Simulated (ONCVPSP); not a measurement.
## How hard is this phosphorus ONCV potential?

phosphorus (P), optimised norm-conserving Vanderbilt (ONCV), made with ONCVPSP 4.0.1 (LDA (Perdew-Zunger), scalar-relativistic). Core [Ne], reference 3s2 3p3. Waves: 3s: rc 1.55 bohr, ncon 3, nbas 7, qcut 3.8 1/bohr, local; 3p: rc 1.75 bohr, ncon 5, nbas 9, qcut 4.8 1/bohr, 1 projector; d scattering state at 0.13 Ha: rc 1.75 bohr, ncon 4, nbas 9, qcut 6.5 1/bohr, 2 projectors, debl 1.2 Ha. Local part: the s channel. Core correction: none.

Question: For each optimised wave give the share of its norm inside rc, the residual kinetic energy above qcut (Ha) and the cutoffs (Ha) for errors of 10, 1, 0.1 and 0.01 mHa per electron.

Answer:

```
         wave  norm inside rc  residual KE  10 mHa  1 mHa  0.1 mHa     0.01 mHa
           3s           0.355      3.9e-03     5.8   17.4     56.5  not reached
           3p           0.303      8.5e-05     3.1    4.7     11.2         36.2
d projector 1           0.067      9.7e-06     6.6   12.6     17.1         21.1
d projector 2           0.292      4.0e-04    14.8   19.4     29.6         74.8
```

The occupied waves need 17 Ha and 57 Ha for 1 and 0.1 mHa.

Cost: the ONCVPSP run behind this took 1.7 s of wall time on one thread (processor not recorded).
